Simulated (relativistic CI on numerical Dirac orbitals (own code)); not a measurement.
## Rf40+: computed level list

Method of calculation: Dirac-Coulomb-Breit CI, separate exchange-only KLI orbitals for each configuration, model QED, unscaled Slater integrals (own radial code, finite nucleus).

CI space (outside the closed core [Kr] 4d10): 4f14 5s2 5p2, 4f14 5s 5p3, 4f14 5s2 5p 5d, 4f14 5p4, 4f14 5s2 5d2, 4f14 5s2 5p 5f, 4f14 5s 5p2 5d, 4f14 5s2 5p 5g, 4f14 5s 5p2 5f, 4f14 5s2 5f2, 4f14 5p2 5d2, 4f12 5s2 5p4, 4f14 5p3 5d, 4f14 5s2 5d 5f, 4f14 5s 5p2 5g, 4f13 5s2 5p3, 4f14 5s 5p 5d2, 4f14 5s2 5p 6s, 4f13 5s 5p4, 4f14 5s2 5g2, 4f14 5s2 5d 6s, 4f14 5p2 5f2, 4f14 5s2 5p 6p, 4f14 5s2 5d 5g, 4f14 5p3 5f, 4f14 5s 5p 5d 5f, 4f13 5s 5p3 5d, 4f14 5p3 6s, 4f14 5s2 5f 6s, 4f13 5s2 5p 5d2, 4f14 5s 5p 5d 6s, 4f13 5s2 5p2 5d, 4f14 5s 5p2 6s, 4f14 5s2 5p 6d, 4f14 5p2 5g2, 4f14 5s2 6s2. Levels of other configurations are missing.

The lowest level is 4f14 5s2 5p2 3P_0, with 68 % of that term; Hund's rules for 4f14 5s2 5p2 give 3P with J = 0, in agreement.

| No. | Configuration | Term | J | E (eV) | % | Next component (%) | jj configuration (%) |
| --- | --- | --- | --- | --- | --- | --- | --- |
| 1 | 4f14 5s2 5p2 | 3P | 0 | 0.000 | 68 | 32 1S | 5p1/2^2 (100) |
| 2 | 4f14 5s2 5p2 | 3P | 1 | 158.295 | 100 |  | 5p1/2 5p3/2 (100) |
| 3 | 4f14 5s2 5p2 | 1D | 2 | 161.565 | 65 | 35 3P | 5p1/2 5p3/2 (100) |
| 4 | 4f14 5s 5p3 | 3P° | 2 | 251.802 | 48 | 26 5S° | 5s 5p3/2 (98) |
| 5 | 4f14 5s 5p3 | 3D° | 1 | 263.577 | 31 | 29 1P° | 5s 5p3/2 (96) |
| 6 | 4f14 5s2 5p 5d | 3F° | 2 | 301.839 | 75 | 20 1D° | 5p1/2 5d3/2 (99) |
| 7 | 4f14 5s2 5p 5d | 3D° | 1 | 315.758 | 50 | 29 1P° | 5p1/2 5d3/2 (96) |
| 8 | 4f14 5s2 5p2 | 3P | 2 | 322.489 | 65 | 34 1D | 5p3/2^2 (99) |
| 9 | 4f14 5s2 5p2 | 1S | 0 | 329.780 | 68 | 31 3P | 5p3/2^2 (99) |
| 10 | 4f14 5s2 5p 5d | 3P° | 2 | 338.004 | 46 | 34 3D° | 5p1/2 5d5/2 (98) |
| 11 | 4f14 5s2 5p 5d | 3F° | 3 | 338.464 | 50 | 27 1F° | 5p1/2 5d5/2 (99) |
| 12 | 4f14 5s 5p2 5d | 3D | 1 | 396.131 | 45 | 37 5F | 5s 5p1/2^2 5d3/2 (99) |
| 13 | 4f14 5s 5p2 5d | 3D | 2 | 399.076 | 30 | 18 5F | 5s 5p1/2^2 5d3/2 (98) |
| 14 | 4f14 5s 5p3 | 3D° | 2 | 406.203 | 50 | 46 5S° | 5s 5p1/2 5p3/2^2 (98) |
| 15 | 4f14 5s 5p3 | 3D° | 3 | 413.764 | 97 | 1 4f14 5s2 5p 5d 3F° | 5s 5p1/2 5p3/2^2 (97) |
| 16 | 4f14 5s 5p3 | 3P° | 0 | 417.999 | 97 | 3 4f14 5s2 5p 5d 3P° | 5s 5p1/2 5p3/2^2 (97) |
| 17 | 4f14 5s 5p3 | 3P° | 1 | 424.654 | 40 | 22 3D° | 5s 5p1/2 5p3/2^2 (97) |
| 18 | 4f14 5s 5p3 | 1D° | 2 | 425.617 | 72 | 15 3D° | 5s 5p1/2 5p3/2^2 (94) |
| 19 | 4f14 5s 5p3 | 3S° | 1 | 426.536 | 34 | 25 3P° | 5s 5p1/2 5p3/2^2 (98) |
| 20 | 4f14 5s 5p2 5d | 3D | 3 | 430.401 | 36 | 19 5D | 5s 5p1/2^2 5d5/2 (98) |
| 21 | 4f14 5s 5p2 5d | 3F | 2 | 436.157 | 27 | 24 3D | 5s 5p1/2^2 5d5/2 (97) |
| 22 | 4f14 5s2 5p 5d | 3D° | 2 | 472.010 | 49 | 23 1D° | 5p3/2 5d3/2 (94) |
| 23 | 4f14 5s2 5p 5d | 3P° | 0 | 473.563 | 96 | 3 4f14 5s 5p3 3P° | 5p3/2 5d3/2 (96) |
| 24 | 4f14 5s2 5p 5d | 3F° | 3 | 473.781 | 48 | 35 1F° | 5p3/2 5d3/2 (96) |
| 25 | 4f14 5s2 5p 5d | 3P° | 1 | 473.787 | 56 | 36 3D° | 5p3/2 5d3/2 (96) |
| 26 | 4f14 5s2 5p 5d | 3F° | 4 | 492.823 | 99 |  | 5p3/2 5d5/2 (99) |
| 27 | 4f14 5s2 5p 5d | 3P° | 2 | 497.383 | 44 | 40 1D° | 5p3/2 5d5/2 (97) |
| 28 | 4f14 5s2 5p 5d | 3D° | 3 | 507.653 | 61 | 37 1F° | 5p3/2 5d5/2 (96) |
| 29 | 4f14 5s2 5p 5d | 1P° | 1 | 509.742 | 63 | 23 3P° | 5p3/2 5d5/2 (97) |
| 30 | 4f14 5s2 5p 5f | 3G | 3 | 510.723 | 71 | 18 1F | 5p1/2 5f5/2 (96) |
| 31 | 4f14 5s2 5p 5f | 3F | 2 | 515.682 | 45 | 30 1D | 5p1/2 5f5/2 (96) |
| 32 | 4f14 5p4 | 3P | 2 | 518.670 | 61 | 29 1D | 5p3/2^2 (90) |
| 33 | 4f14 5s2 5p 5f | 3G | 4 | 521.999 | 42 | 29 1G | 5p1/2 5f7/2 (96) |
| 34 | 4f14 5s2 5p 5f | 3D | 3 | 522.006 | 51 | 29 3F | 5p1/2 5f7/2 (96) |
| 35 | 4f14 5p4 | 1S | 0 | 525.017 | 58 | 32 3P | 5p3/2^2 (90) |
| 36 | 4f13 5s2 5p3 | 3G | 5 | 525.143 | 52 | 24 5F | 4f7/2^7 5p3/2 (100) |
| 37 | 4f13 5s2 5p3 | 3D | 2 | 525.902 | 31 | 28 1D | 4f7/2^7 5p3/2 (99) |
| 38 | 4f13 5s2 5p3 | 3F | 3 | 527.253 | 35 | 28 3D | 4f7/2^7 5p3/2 (99) |
| 39 | 4f13 5s2 5p3 | 3F | 4 | 528.955 | 50 | 18 1G | 4f7/2^7 5p3/2 (99) |
| 40 | 4f14 5s 5p2 5d | 5D | 0 | 546.347 | 83 | 14 3P | 5s 5p1/2 5p3/2 5d3/2 (97) |
| 41 | 4f14 5s 5p2 5d | 5D | 1 | 546.795 | 50 | 21 5F | 5s 5p1/2 5p3/2 5d3/2 (96) |
| 42 | 4f14 5s 5p2 5d | 5F | 2 | 547.127 | 43 | 22 3F | 5s 5p1/2 5p3/2 5d3/2 (95) |
| 43 | 4f13 5s2 5p3 | 3D | 1 | 548.231 | 58 | 23 5F | 4f5/2^5 4f7/2^8 5p3/2 (96) |
| 44 | 4f14 5s 5p2 5d | 5F | 3 | 549.539 | 41 | 33 3F | 5s 5p1/2 5p3/2 5d3/2 (91) |
| 45 | 4f13 5s2 5p3 | 3G | 4 | 550.375 | 26 | 23 1G | 4f5/2^5 4f7/2^8 5p3/2 (96) |

Energies count from the lowest computed level; ° marks odd parity. Filled j subshells are mostly left out of the jj labels.

The mean weight of the leading LS term, summed over parents, in these 45 levels is 56 %, and that of the leading jj configuration (from the same eigenvectors) 97 %, so jj coupling describes them better and the LS labels are nominal.

At this charge energies of transitions that change n are usually good to better than 1 %, and those within a shell (Δn = 0) to a few per cent.

LS names give the leading component of a level, which can be under half, so a name can repeat, a term be missing and a line seem to break the LS rules.

Run time: the run behind this took 4.2 s (wall time) on one thread (processor not recorded).
